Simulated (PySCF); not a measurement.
# Ionisation energy along the 2-electron series

Calculated with PySCF 2.14 and a two-component X2C-1e Hamiltonian (Gaussian nucleus, no Breit or QED terms), each ion in its own even-tempered basis scaled to its charge; GMP2 freezes nothing and drops the highest virtual spinors. Values in eV. NIST values: (m) measured, (s) semi-empirical, (t) theoretical.

```csv
ion,configuration,GHF (screened spin-orbit),GMP2 (screened spin-orbit),NIST
Rn⁸⁴⁺,1s2,111170.9,111173.3,110846.3 ± 0.5 (t)
Fr⁸⁵⁺,1s2,114159.2,114161.6,113821.9 ± 0.5 (t)
Ac⁸⁷⁺,1s2,120307.6,120310.1,119945.7 ± 0.6 (t)
Th⁸⁸⁺,1s2,123469.7,123472.3,123091 ± 0.6 (t)
Pa⁸⁹⁺,1s2,126694.5,126697.1,126304.8 ± 0.7 (t)
```

Fill in the row of Ra⁸⁶⁺.

configuration: 1s2; GHF (screened spin-orbit): 117204.0; GMP2 (screened spin-orbit): 117206.4; NIST: 116853.5 ± 0.5 (t).
